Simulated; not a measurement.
Basis sets compared for WCp2(SH)2 (C₁₀H₁₂S₂W). Total charge 0; singlet. Geometry PBE-D4/def2-SVP. The program on 4 threads of Intel Xeon Platinum 8259CL on a shared host; times are rough, and most runs start from earlier orbitals.

```csv
atom,x (Å),y (Å),z (Å)
W1,0.116,-0.193,-0.110
C2,-1.724,1.131,0.048
C3,-2.174,-0.222,0.277
C4,-2.058,-0.907,-0.982
C5,-1.509,-0.023,-1.939
C6,-1.259,1.245,-1.316
H7,-1.785,1.953,0.769
H8,-2.624,-0.627,1.190
H9,-2.271,-1.968,-1.148
H10,-1.228,-0.291,-2.963
H11,-0.884,2.148,-1.812
C12,0.877,1.701,1.142
C13,1.954,1.152,0.390
C14,2.184,-0.181,0.901
C15,1.264,-0.417,1.979
C16,0.450,0.733,2.115
H17,0.439,2.694,0.988
H18,2.519,1.648,-0.406
H19,2.933,-0.887,0.532
H20,1.171,-1.346,2.550
H21,-0.391,0.842,2.811
S22,0.147,-2.615,0.176
H23,0.865,-3.032,-0.923
S24,1.447,-0.583,-2.111
H25,1.540,-1.957,-2.160
```

In the def2 sets W takes a core potential; there is no spin–orbit coupling.

| level | functions | energy (Eh) | HOMO (eV) | LUMO (eV) | wall time |
| --- | --- | --- | --- | --- | --- |
| PBE-D4/def2-SVP | 268 | -1250.5472 | -4.45 | -1.77 | 7 s |
| PBE0-D4/def2-SVP | 268 | -1250.6015 | -5.52 | -0.90 | 13 s |

(1) Estimate the rows for PBE-D4/def2-TZVP, PBE0-D4/def2-TZVP.

## Answers

(1) 
| level | functions | energy (Eh) | HOMO (eV) | LUMO (eV) | wall time |
| --- | --- | --- | --- | --- | --- |
| PBE-D4/def2-TZVP | 496 | -1251.2476 | -4.47 | -1.80 | 17 s |
| PBE0-D4/def2-TZVP | 496 | -1251.2983 | -5.47 | -0.88 | 40 s |
